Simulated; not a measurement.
Computed with an electronic-structure code on PBE0-D4/def2-TZVP structures; ΔE is electronic, products minus reactants. CCSD(T)/CBS adds triple-zeta CCSD(T) − MP2 to the extrapolated MP2 energy (def2 sets, frozen cores). DFT in def2-TZVPP. For Ga, Ge outer-core shells are correlated without core-valence functions, which leaves a few kJ/mol of doubt a bond. Scalar relativity is left out up to krypton. One conformer a species, not always the lowest.

Consider the formal exchange of groups at a Ge–C bond: `[SiH3]S[CH2][GeH3]` + `[GaH3]` → `[GaH2][GeH3]` + `CS[SiH3]`.

`[SiH3]S[CH2][GeH3]`:

```xyz
12

Si    2.478   -0.181   -0.259
S     0.782    0.903    0.426
C    -0.521   -0.246   -0.101
Ge   -2.283    0.468    0.401
H     3.674    0.623    0.092
H     2.547   -1.517    0.393
H     2.411   -0.389   -1.731
H    -0.492   -0.382   -1.184
H    -0.387   -1.218    0.378
H    -2.495    1.826   -0.282
H    -3.366   -0.522   -0.061
H    -2.349    0.635    1.926
```

`[GaH3]`:

Z-matrix (Å, degrees):
```
Ga
H 1 1.568
H 1 1.568 2 120.0
H 1 1.568 2 120.0 3 -179.9
```

`[GaH2][GeH3]`:

Z-matrix (Å, degrees):
```
Ge
Ga 1 2.444
H 1 1.540 2 112.6
H 1 1.543 2 109.4 3 -118.6
H 1 1.540 2 113.0 3 122.3
H 2 1.572 1 120.3 3 33.0
H 2 1.572 1 120.7 3 -148.2
```

`CS[SiH3]`:

Cartesian coordinates in Å:
```
C -0.878 1.237 -0.149
S 0.486 0.769 0.956
Si 0.887 -1.173 0.196
H -0.552 1.254 -1.189
H -1.187 2.241 0.140
H -1.725 0.560 -0.034
H 2.006 -1.716 1.003
H 1.271 -1.118 -1.241
H -0.307 -2.053 0.317
```

CCSD(T)/CBS gives -0.57 eV.

(1) Another level gave -0.62 eV. Which?
A. ωB97M-V/def2-TZVPP
B. B97M-V/def2-TZVPP
C. revPBE/def2-TZVPP
D. CAM-B3LYP/def2-TZVPP

Largest T1 diagnostic among the species: 0.013.

## Answers

(1) D. CAM-B3LYP -0.62, ωB97M-V -0.57, revPBE -0.71, B97M-V -0.53 eV.

The D4 term adds +0.06 eV with B3LYP and +0.03 eV with PBE0; it sums over pairs of atoms, weighted by their polarisabilities, and B3LYP, whose exchange is more repulsive, gets the larger term. In def2-TZVPP, CCSD(T) changes the Hartree–Fock value by +0.05 eV (the triples alone add +0.02 eV) and MP2 changes it by +0.10 eV. Leaving LDA and LC-ωPBE aside and taking each functional with its dispersion term where it has one, the values, not all of them listed here, spread over 0.13 eV, from PBE-D4 to B97M-V. LDA lies +0.07 eV from PBE without D4.

B3LYP here is the variant with VWN-RPA as its local correlation; programs differ in this.

CCSD(T)/CBS has its own doubt, a few kJ/mol and more with outer-core shells, so smaller differences from it don't rank the levels.

Wall-clock times of runs on species here (4 to 12 atoms): PBE-D4/def2-TZVPP single point (4 runs), 0.7 to 2.8 s each; PBE0-D4/def2-TZVPP single point (4 runs), 0.75 to 3.9 s each; B97M-V/def2-TZVPP single point (4 runs), 2 to 13 s each; wB97M-V/def2-TZVPP single point (4 runs), 2.8 to 14 s each; CCSD(T)/def2-TZVPP single point (4 runs), 2.8 s to 3.7 min each; PBE0-D4/def2-TZVP vibrational analysis (4 runs), 14 s to 3.5 min each. They ran on 2 to 4 threads of Arm Neoverse V2 (where recorded). Some hosts were shared with other jobs. The program was a development build.
